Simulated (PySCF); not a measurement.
## CmS from Hartree–Fock to correlated methods

State: nonet, about 7.1 electrons in the 5f shell (Mulliken). Set-up: basis Cm ANO-RCC-VDZP, S ANO-RCC-VDZP; spin-free X2C with a Gaussian nucleus; PySCF 2.14. De refers to Cm (5f7 6d1 7s2) + S in their high-spin ground configurations, without counterpoise correction. The functionals are run spin-unrestricted. A positive dipole means Cm(−)S(+).

```csv
Level,Re (Å),ωe (cm⁻¹),De (eV),μ (D),"CPU s a point (SCF and correlation, without the integrals)"
ROHF,2.376,453,n/a,-8.88,2
ROHF-MP2,2.318,463,n/a,n/a,3.3
ROHF-SCS-MP2,2.335,455,n/a,n/a,n/a
PBE,2.339,430,5.87,-6.10,4
BLYP,2.367,412,5.42,-6.08,2.7
r²SCAN,2.334,445,5.74,-6.61,4.3
M06-L,2.351,435,5.47,-6.10,4.3
PBE0,2.329,452,5.40,-6.79,15
```

What does a quarter of exact exchange do here, going from PBE to PBE0?

PBE0 less PBE: -1.0 pm in Re, +5.1 % in ωe, -0.47 eV in De. Exact exchange removes part of the self-interaction that spreads semilocal densities, and in most molecules shortens and stiffens the bond and lowers De.

What does second-order correlation do here, going from ROHF to ROHF-MP2?

ROHF-MP2 less ROHF: -5.8 pm in Re, +2.2 % in ωe. Correlation nearly always deepens the well. The bond shortens, as is common for weak, ionic, metallic or heavy-atom bonds, where dispersion and the correlation of outer-core electrons can pull the atoms together.

Correlated steps freeze 39 core orbitals. Spin–orbit coupling is left out, which matters for elements this heavy, above all for dissociation energies. With d or f electrons several states lie close, and the lowest PBE0 determinant need not be the measured ground state.

The whole job (state search and all levels along the bond) took about 21 min on 2 threads of Intel Xeon Platinum 8259CL @ 2.50GHz (shared host), peak memory 2.5 GiB.
